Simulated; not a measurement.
Results of a calculation; reference values are marked as such.
Problem. These are the eigenvalues of the occupied orbitals of an atom or ion with whole-number occupations (Ry). Level of theory: scalar-relativistic Kohn-Sham, PBE, spin-polarised, spherical densities, finite nucleus; Fermi nuclear charge, rms radius of each element as measured or else 0.836 A^(1/3) + 0.57 fm (a radial shooting solver on a logarithmic mesh with Libxc functionals).

orbital  eigenvalue
1s        -6851.103
2s        -1236.826
2p        -1055.512
3s        -300.3796
3p        -248.7306
3d        -197.5377
4s        -70.04797
4p        -53.12002
4d        -33.98264
4f        -12.97603
5s        -12.86995
5p         -8.04931
5d         -2.66830
6p         -0.50476

Which element is it, and in what charge state? The configuration may be excited. Open shells, if any, are filled with parallel spins first.

Solution. Z = 84, polonium, charge 0: Po in [Xe] 4f14 5d10 6p6. The list shows which subshells hold electrons but not how many an open one holds; the 1s level, -3425.6 hartree, gives Z - s = 82.8 by -(Z - s)^2/2, which with screening and relativity narrows Z to a few neighbours, and the depths of the outer levels then fix element, charge and occupations together.

Cost: the run behind this took 0.19 s of wall time on one thread (processor not recorded).
